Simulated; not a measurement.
The same ligand exchange along the group B, Al, Ga, In.

Gas-phase electronic energies from the program, PBE0-D4/def2-TZVP geometries. CCSD(T)/CBS is the MP2 limit (def2-TZVPP, def2-QZVPP) plus CCSD(T) − MP2 in def2-TZVPP, frozen cores. DFT in def2-TZVPP. def2 core potentials past Kr. For Ga, In outer-core shells are correlated without core-valence functions, which leaves a few kJ/mol of doubt a bond. Scalar relativity is left out up to krypton. One conformer a species, not always the lowest.

```json
{"reaction": "`C=CCB(F)F` + `O[SiH3]` → `FB(F)O[SiH3]` + `C=CC`", "revPBE-D4 (kJ/mol)": "-116"}
{"reaction": "`C=C[CH2][Al]([F])[F]` + `O[SiH3]` → `[F][Al]([F])[O][SiH3]` + `C=CC`", "revPBE-D4 (kJ/mol)": "-133"}
{"reaction": "`C=C[CH2][Ga]([F])[F]` + `O[SiH3]` → `[F][Ga]([F])[O][SiH3]` + `C=CC`", "revPBE-D4 (kJ/mol)": "-46"}
{"reaction": "`C=C[CH2][In]([F])[F]` + `O[SiH3]` → `[F][In]([F])[O][SiH3]` + `C=CC`", "revPBE-D4 (kJ/mol)": "-21"}
```

(1) Give the CCSD(T)/CBS values in the same order. (Estimate.)

Largest T1 diagnostic: 0.017, for `[F][In]([F])[O][SiH3]`.

## Answers

(1) Computed: -124, -154, -54, -29 kJ/mol.

Wall times of runs on species here (6 to 11 atoms): revPBE-D4/def2-TZVPP single point (10 runs), 0.8 to 4.3 s each; CCSD(T)/def2-TZVPP single point (10 runs), 5.5 s to 6.9 min each. They ran on 2 to 4 threads of various AMD EPYC, Arm Neoverse and Intel Xeon processors (where recorded). Some hosts were shared, so the times are rough. The program was a development build.
